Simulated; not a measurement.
Reactions of `C=CCN[SiH2]Cl`.

Isolated molecules relaxed with PBE0-D4/def2-TZVP; ΔE leaves out vibrations. CCSD(T)/CBS adds triple-zeta CCSD(T) − MP2 to the extrapolated MP2 energy (def2 sets, frozen cores). This one scheme is used for every species. Functionals use def2-TZVPP. For Ge, Se outer-core shells are correlated without core-valence functions, which leaves a few kJ/mol of doubt a bond. Scalar relativity is left out up to krypton. Each species was taken in one conformer, which may not be the lowest.

| reaction | MP2/CBS(def2) (kJ/mol) | PBE0-D4 (kJ/mol) | CCSD(T)/CBS(def2) (kJ/mol) |
| --- | --- | --- | --- |
| `C=CCN[SiH2]Cl` + `O[SiH](O)F` → `O[SiH](F)O[SiH2]Cl` + `C=CCN` | -44 | -40 | -47 |
| `C=CCN[SiH2]Cl` + `F[SiH3]` → `F[SiH2]Cl` + `C=CCN[SiH3]` | 13 | 12 | 12 |
| `C=CCN[SiH2]Cl` + `CC#C[SiH3]` → `CC#C[SiH2]Cl` + `C=CCN[SiH3]` | 20 | 22 | 20 |
| `C=CCN[SiH2]Cl` + `CO[SiH2][SiH3]` → `CO[SiH2][SiH2]Cl` + `C=CCN[SiH3]` | 26 | 28 | 26 |
| `C=CCN[SiH2]Cl` + `BN=C` → `C=N[SiH2]Cl` + `BNCC=C` | -23 | -11 | -22 |
| `C=CCN[SiH2]Cl` + `[GeH3][SeH]` → `C=C[Se][GeH3]` + `CN[SiH2]Cl` | 10 | 16 | 14 |
| `C=CCN[SiH2]Cl` + `CN[SiH2]O` → `CN([SiH2]O)[SiH2]Cl` + `C=CCN` | 7 | 11 | 7 |
| `C=CCN[SiH2]Cl` + `N[SiH2][Si](N)(Cl)Cl` → `C=CCN[SiH3]` + `N[SiH](Cl)[Si](N)(Cl)Cl` | -1 | 0 | 0 |
| `C=CCN[SiH2]Cl` + `CO[SiH2]N` → `CO[SiH2]N[SiH2]Cl` + `C=CCN` | 3 | 4 | 1 |
| `C=CCN[SiH2]Cl` + `O=C=N[SiH3]` → `O=C=N[SiH2]Cl` + `C=CCN[SiH3]` | 16 | 17 | 15 |

Largest T1 diagnostic: 0.016, for `BN=C`.

Wall-clock times of runs on species here (5 to 14 atoms): PBE0-D4/def2-TZVPP single point (25 runs), 0.55 to 17 s each on 2 to 4 threads, plus one NVIDIA H100 GPU for 5 of the runs; PBE0-D4/def2-TZVP vibrational analysis (18 runs), 7.5 s to 4.2 min each on 2 to 4 threads. They ran on various AMD EPYC and Arm Neoverse processors (where recorded). Some hosts and some GPUs were shared, and the program was a development build.
